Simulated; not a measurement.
Species: No23+. Configuration: [Xe] 4f14 5d10 6s1 (the NIST ground configuration).

Calculated with a radial shooting solver on a logarithmic mesh with Libxc functionals: Dirac Kohn-Sham, LB94 model potential, spin-unpolarised, spherical densities, finite nucleus; Fermi nuclear charge, rms radius 5.9 fm (estimated from 0.836 A^(1/3) + 0.57 fm).

Energy parts (eV):
kinetic: 1304848.39
electron-nucleus: -2604119.82
Hartree: 319227.95
(The LB94 potential has no energy functional, so no total or exchange-correlation energy is given.)

Orbitals (lengths in bohr, moments of r in powers of bohr; r(max) is where P^2 peaks; r(90%) holds 90 % of the orbital's charge):
orbital  occ.  eigenvalue (eV)    r(max)      <r^2>  r(90%)  <1/r>
1s1/2       2        -150493.7  0.006629  0.0001924  0.0218  149.6
2s1/2       2        -29770.57   0.04109   0.002780  0.0763  38.85
2p1/2       2        -28903.46   0.02823   0.001857  0.0653  39.04
2p3/2       4        -22371.84   0.03860   0.003009  0.0808  25.75
3s1/2       2        -8192.813    0.1169    0.01809   0.185  13.92
3p1/2       2        -7779.015    0.1072    0.01601   0.177  13.89
3p3/2       4        -6234.330    0.1275    0.02199   0.206  10.36
3d3/2       4        -5576.374   0.09720    0.01628   0.183  10.26
3d5/2       6        -5284.331    0.1024    0.01783   0.191  9.640
4s1/2       2        -2623.343    0.2588    0.08212   0.386  5.974
4p1/2       2        -2428.174    0.2535    0.08055   0.385  5.886
4p3/2       4        -2004.405    0.2915     0.1055   0.439  4.675
4d3/2       4        -1693.943    0.2778     0.1018   0.439  4.514
4d5/2       6        -1619.235    0.2882     0.1092   0.454  4.293
4f5/2       6        -1212.452    0.2385    0.09656   0.442  4.076
4f7/2       8        -1191.141    0.2430    0.09987   0.448  3.993
5s1/2       2        -1026.604    0.5180     0.3175   0.749  2.807
5p1/2       2        -942.8627    0.5257     0.3321   0.769  2.713
5p3/2       4        -820.8422    0.5965     0.4231   0.866  2.255
5d3/2       4        -693.7789    0.6202     0.4719   0.923  2.090
5d5/2       6        -673.9794    0.6399     0.5002   0.949  2.009
6s1/2       1        -533.8058    0.9612      1.015    1.32  1.497

The highest occupied level is 6s1/2 at -533.81 eV. For comparison, the ionisation energy in NIST's Atomic Spectra Database is 520 eV (theoretical). In exact Kohn-Sham theory the highest level is minus the ionisation energy, but local and semilocal functionals leave it too shallow, through self-interaction and a potential that decays too fast; potentials with the right tail come closer. Summed over all electrons, <r^2> = 12.43 bohr^2, which gives a Langevin (diamagnetic) susceptibility term of -9.85 x 10^-6 cm^3/mol.

Beside tabulated values, note that spin-unpolarised runs miss the spin-polarisation part of the exchange energy of open shells.

The calculation behind this took 0.17 s of wall time on one thread (processor not recorded).
